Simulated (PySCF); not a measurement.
Acid–base and redox partners of c1ccncc1. Isolated molecules, 0 K electronic values unless said otherwise. One relaxed conformer stands for each flexible species; it need not be the lowest. Strings in code marks are SMILES.

The T1 excitation (TDA) from two functionals at the same geometries (PBE0-D4/def2-TZVP), both in PySCF: PBE-D3(BJ)/def2-TZVP and B3LYP-D3(BJ)/def2-TZVP. B3LYP has the VWN-RPA correlation part, as in Gaussian. Excitations are Tamm–Dancoff values on a coarser integration grid. The basis has no diffuse functions, so Rydberg states are missing or too high.

```
species                                                          B3LYP-D3(BJ)/def2-TZVP (eV)
---------------------------------------------------------------  ---------------------------
proton added at C1 (`C1=CN=C[CH+]C1` (not the most basic site))                         1.35
proton added at C2 (`C1=CN=CC[CH+]1` (not the most basic site))                         2.28
proton added at C3 (`C1=CC[N+]C=C1` (not the most basic site))                          1.76
proton added at N4 (`c1cc[nH+]cc1`)                                                     4.10
```

What does PBE-D3(BJ)/def2-TZVP give for each?


- proton added at C1 (`C1=CN=C[CH+]C1` (not the most basic site)): 0.98
- proton added at C2 (`C1=CN=CC[CH+]1` (not the most basic site)): 1.69
- proton added at C3 (`C1=CC[N+]C=C1` (not the most basic site)): 1.34
- proton added at N4 (`c1cc[nH+]cc1`): 4.09
Over these rows, drawn at random from the members with no instability flagged (it was tested for open shells, ions and some series alone), PBE minus B3LYP-D3(BJ): mean -0.35 eV, from -0.59 eV to -0.01 eV.
